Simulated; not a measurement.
The numbers below are computed, except where a source is named.
Initial-state core-level shifts of the plutonium ion Pu+ when its valence configuration changes from [Rn] 5f6 7s1. Code: a radial shooting solver on a logarithmic mesh with Libxc functionals. Model: scalar-relativistic Kohn-Sham, PBE, spin-polarised, spherical densities, finite nucleus; open shells are filled with parallel spins first (spin-orbit coupling, left out, can overturn this in heavy ions); Fermi nuclear charge, rms radius 5.8948 fm. Shifts are changes of the shell-averaged eigenvalues in eV (positive: less bound); the change of the density at the nucleus, which sets a Mossbauer isomer shift, is in e/bohr^3, on a base of 8.026e+06.

\begin{tabular}{lrrrrr}
valence & 2p & 3s & 3d & 5s & density at nucleus \\ \hline
5f6 6d0.5 7s0.5 & +0.557 & +0.542 & +0.545 & +0.547 & -103.7 \\
5f5.5 7s1 7p0.5 & -3.611 & -3.740 & -3.735 & -3.703 & +62.0 \\
5f6 7p1 & -1.397 & -1.382 & -1.383 & -1.392 & -204.7 \\
5f7 & +4.844 & +5.055 & +5.048 & +5.040 & -269.8 \\
5f6 6d1 & +1.082 & +1.053 & +1.058 & +1.063 & -201.7 \\
5f4 7s2 7p1 & -14.501 & -15.128 & -15.106 & -14.799 & +549.4 \\
5f6.5 7s0.5 & +2.607 & +2.722 & +2.718 & +2.705 & -146.5 \\
5f6 7s0.5 7p0.5 & -0.707 & -0.700 & -0.700 & -0.705 & -101.1 \\
5f5 6d1 7s1 & -4.631 & -4.947 & -4.931 & -4.843 & +112.5 \\
\end{tabular}

Cost: 10 timed runs behind this took 0.33 to 0.35 s of wall time each (median 0.34 s), on one thread (processor not recorded).
